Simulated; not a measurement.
Ca VII, 14 electrons, occupied as [Ne] 3s2 3p2 (the NIST ground configuration). Calculated with a radial shooting solver on a logarithmic mesh with Libxc functionals: scalar-relativistic Kohn-Sham, BLYP, spin-polarised, spherical densities, point nucleus; open shells are filled with parallel spins first.

Unscreened Slater integrals over Kohn-Sham orbitals (cm^-1). They are taken over the spin-up orbitals. Empty in this configuration: 3d.

integral,value
"F0(3p,3p)",182910
"F2(3p,3p)",93417
"F0(3p,3s)",185860
"G1(3p,3s)",124470
"F0(3p,2p)",245500
"F2(3p,2p)",51707
"G0(3p,2p)",21189
"G2(3p,2p)",21969
"F0(3p,2s)",240810
"G1(3p,2s)",16319
"F0(3p,3d)",179780
"F2(3p,3d)",89860
"G1(3p,3d)",108860
"G3(3p,3d)",68679
"F0(3s,3s)",189120
"F0(3s,2p)",249300
"G1(3s,2p)",22176
"F0(3s,2s)",245800
"G0(3s,2s)",17689
"F0(3s,3d)",182900
"G2(3s,3d)",85454
"F0(2p,2p)",616810
"F2(2p,2p)",288420
"F0(2p,2s)",574980
"G1(2p,2s)",336280
"F0(2p,3d)",234260
"F2(2p,3d)",49269
"G1(2p,3d)",37012
"G3(2p,3d)",20996
"F0(2s,2s)",547540
"F0(2s,3d)",233380
"G2(2s,3d)",32612
"F0(3d,3d)",178260
"F2(3d,3d)",89652
"F4(3d,3d)",57429

Derived for the open shells (J is the average intra-shell exchange parameter used in DFT+U). 3p: J = F2/5 = 18680 cm^-1; in LS coupling 1D lies 6 F2/25 = 22420 cm^-1 above 3P.

Run time: the run behind this took 0.13 s on one thread (processor not recorded).
